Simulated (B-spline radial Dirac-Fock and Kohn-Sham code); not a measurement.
**Conversion-electron coefficients: Po, 2200 keV**

Z = 84 (polonium), transition energy 2200 keV. Model: a Dirac-Hartree-Slater potential of the neutral atom with a Latter tail (no hole, which puts coefficients of high multipoles low close above an edge), finite nucleus with surface currents. Program: a radial atomic solver. Subshells that would emit electrons below 1 keV are left out, and so is internal pair formation.

| subshell | electron energy (keV) | E2 | E5 | M1 | M4 | M5 |
| --- | --- | --- | --- | --- | --- | --- |
| K | 2106.89 | 0.00140 | 0.00680 | 0.00226 | 0.0130 | 0.0187 |
| L1 | 2183.06 | 0.000204 | 0.00117 | 0.000345 | 0.00224 | 0.00337 |
| L2 | 2183.76 | 2.23e-05 | 0.000414 | 2.75e-05 | 0.000340 | 0.000613 |
| L3 | 2186.19 | 5.11e-06 | 3.65e-05 | 2.81e-06 | 4.87e-05 | 0.000135 |
| M1 | 2195.85 | 4.71e-05 | 0.000278 | 8.03e-05 | 0.000531 | 0.000806 |
| M2 | 2196.15 | 5.85e-06 | 0.000110 | 7.21e-06 | 9.03e-05 | 0.000164 |
| M3 | 2196.70 | 1.39e-06 | 1.01e-05 | 7.57e-07 | 1.38e-05 | 3.84e-05 |
| M4 | 2197.20 | 6.19e-09 | 2.01e-07 | 2.20e-09 | 1.82e-07 | 5.90e-07 |
| M5 | 2197.32 | 9.60e-09 | 4.11e-08 | 7.00e-09 | 2.54e-08 | 7.85e-08 |
| N1 | 2199.01 | 1.23e-05 | 7.34e-05 | 2.11e-05 | 0.000140 | 0.000213 |
| N2 | 2199.15 | 1.52e-06 | 2.89e-05 | 1.88e-06 | 2.36e-05 | 4.28e-05 |
| N3 | 2199.30 | 3.58e-07 | 2.64e-06 | 1.95e-07 | 3.59e-06 | 1.00e-05 |
| N4 | 2199.50 | 1.77e-09 | 5.79e-08 | 6.30e-10 | 5.24e-08 | 1.70e-07 |
| N5 | 2199.53 | 2.72e-09 | 1.17e-08 | 1.98e-09 | 7.23e-09 | 2.25e-08 |
| N6 | 2199.82 | 7.65e-13 | 7.88e-12 | 4.26e-13 | 5.58e-12 | 2.78e-11 |
| N7 | 2199.82 | 3.54e-12 | 1.00e-11 | 2.83e-12 | 5.77e-12 | 8.74e-12 |
| total |  | 0.00171 | 0.00895 | 0.00275 | 0.0165 | 0.0241 |

Q: For a pure M5 transition, what fraction of decays emits a photon?

A: 1/(1 + α) = 0.976 with the total α = 0.0241; the total includes the outer subshells that are not listed, and pair formation is not counted.

Values without a named source are computed, but for edge energies of neutral atoms, which are taken from tables.
